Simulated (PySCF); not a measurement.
# Ionisation energy of Rn⁶⁴⁺ by level of theory

Rn⁶⁴⁺ [Ar] 3d4 (5D) → Rn⁶⁵⁺ [Ar] 3d3 (4F), as a difference of total energies. All numbers are calculated (PySCF 2.14, the spin-free X2C one-electron Hamiltonian (Gaussian nucleus), in an uncontracted even-tempered set (17 s from 19 bohr⁻², ratio 2.5; 13 p from 25 bohr⁻², ratio 2.5; 7 d from 25 bohr⁻², ratio 2.5; 4 f from 90 bohr⁻², ratio 2.7; 3 g from 130 bohr⁻², ratio 2.7)). Correlated levels: outer shells: [Ne] frozen; virtual orbitals above 40 to 60 times the deepest correlated orbital energy dropped. The calculations carry no spin-orbit coupling.

```csv
method,ionisation energy (eV)
UHF,7211.8
LDA,7209.4
PBE,7208.3
PBE0,7209.7
r2SCAN,7208.5
M06,7212.4
B97-3,7210.2
MP2 (outer shells),7212.1
SCS-MP2 (outer shells),7211.6
```

Spin-orbit coupling is strong in these open shells (close to jj coupling). The scalar numbers leave it out and a first-order estimate fails, so it can dominate the gap to the real levels.

Breit and QED terms and the two-electron picture change are absent.

For comparison: 7283 ± 24 eV (theoretical estimate listed by NIST; NIST Atomic Spectra Database, ionization energies).
